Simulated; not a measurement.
Species: Dy V. Configuration: [Xe] 4f6 6p2 (not the ground configuration).

All-electron calculation, Dirac Kohn-Sham, LDA (Slater exchange, Perdew-Wang correlation), spin-unpolarised, spherical densities, point nucleus; open shells are shared between the two j in proportion to 2j + 1. Program: a radial shooting solver on a logarithmic mesh with Libxc functionals.

Energy parts (hartree):
total: -12154.1461
kinetic: 13333.5504
electron-nucleus: -29798.5052
Hartree: 4563.7250
exchange-correlation: -252.9163

Orbitals (lengths in bohr, moments of r in powers of bohr; r(max) is where P^2 peaks):
orbital      occ.  eigenvalue (hartree)   r(max)  small-component weight
1s1/2           2             -1971.057  0.01338                6.07e-02
2s1/2           2             -330.7191  0.07627                1.35e-02
2p1/2           2             -314.7599  0.05742                1.35e-02
2p3/2           4             -285.3970  0.06345                1.25e-02
3s1/2           2             -76.17325   0.2159                4.30e-03
3p1/2           2             -69.20321   0.2032                4.24e-03
3p3/2           4             -63.11098   0.2159                3.95e-03
3d3/2           4             -51.09192   0.1709                3.83e-03
3d5/2           6             -49.76185   0.1744                3.75e-03
4s1/2           2             -17.54211   0.4932                1.40e-03
4p1/2           2             -14.78406   0.4958                1.33e-03
4p3/2           4             -13.38355   0.5225                1.22e-03
4d3/2           4              -8.82125   0.5255                1.06e-03
4d5/2           6              -8.56219   0.5340                1.03e-03
5s1/2           2              -4.15056    1.103                3.53e-04
5p1/2           2              -3.29536    1.176                3.02e-04
5p3/2           4              -3.04750    1.241                2.75e-04
4f5/2     2.57143              -3.04376   0.5118                7.06e-04
4f7/2     3.42857              -3.00147   0.5160                6.96e-04
5d3/2           0              -1.82484    1.483                1.81e-04
5d5/2           0              -1.79233    1.506                1.76e-04
6s1/2           0              -1.44983    2.438                9.50e-05
6p1/2    0.666667              -1.20094    2.710                7.97e-05
6p3/2     1.33333              -1.14622    2.834                7.49e-05

The highest occupied level is 6p3/2 at -31.190 eV. The configuration is held as typed, so some empty levels lie below it. The density falls to 0.001 e/bohr^3 at r = 4.35 bohr.

Time and hardware: the calculation behind this took 0.3 s of wall time on one thread (processor not recorded).
